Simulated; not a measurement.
Species: C$_{3}$H$_{5}$N, SMILES `NC1=CC1` (charge 0, multiplicity 1).

Give a relaxed geometry from B3LYP-D3(BJ)/def2-TZVP run with an electronic-structure code.

Several could match; the one computed here: the end point of this relaxation (other conformers can exist; outside a Z-matrix the atoms follow the SMILES, hydrogens last).
Z-matrix (Å, degrees):
```
C
C 1 1.2946
N 1 1.3570 2 152.45
H 3 1.0063 1 116.56 2 163.09
H 3 1.0078 4 114.60 1 142.38
H 2 1.0723 1 151.49 3 -2.39
C 1 1.4846 2 65.74 6 -175.30
H 7 1.0924 1 119.51 2 -106.43
H 7 1.0927 8 113.14 1 148.95
```
